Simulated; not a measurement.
`C=C(C)[SiH3]` + `[OH][Hf]([Cl])([Cl])[Cl]` → `[SiH3][O][Hf]([Cl])([Cl])[Cl]` + `C=CC`  (ligand exchange at the Si–C bond)

Computed with an electronic-structure code on PBE0-D4/def2-TZVP structures; ΔE is electronic, products minus reactants. CCSD(T)/CBS is the MP2 limit (def2-TZVPP, def2-QZVPP) plus CCSD(T) − MP2 in def2-TZVPP, frozen cores. Functionals use def2-TZVPP. Elements past krypton have def2 core potentials. For Hf outer-core shells are correlated without core-valence functions, which leaves a few kJ/mol of doubt a bond. One conformer a species, not always the lowest.

```csv
level,ΔE (kJ/mol)
revPBE-D4,-97.3
CAM-B3LYP-D4,-117.8
revPBE,-104.6
CAM-B3LYP,-119.3
LC-ωPBE,-107.7
CCSD/def2-SVP,-114.4
CCSD(T)/def2-SVP,-111.9
CCSD/CBS(def2),-117.5
```

Question: What does CCSD(T)/CBS give? (Estimate.)

Answer: The calculation gave: -114.5 kJ/mol. The listed levels differ from it by 17.2, -3.3, 9.9, -4.8, 6.8, 0.1, 2.6, -3.0 kJ/mol.

Largest T1 diagnostic among the species: 0.014.

In def2-TZVPP, CCSD(T) changes the Hartree–Fock value by +18.9 kJ/mol (the triples alone add +3.0 kJ/mol) and MP2 changes it by +19.0 kJ/mol. From BLYP to BHLYP (50 % exact exchange), in def2-TZVPP and without D4, ΔE moves by −8.6 kJ/mol.

CCSD(T)/CBS has its own doubt, a few kJ/mol and more with outer-core shells, so smaller differences from it don't rank the levels.

Wall-clock times of runs on species here: CCSD(T)/def2-TZVPP single point (4 runs), 6.5 s to 3.9 min each. They ran on 2 to 4 threads of various AMD EPYC, Arm Neoverse and Intel Xeon processors (where recorded), plus one NVIDIA H100 GPU for one of the runs. Some shared hosts and GPUs; development build.
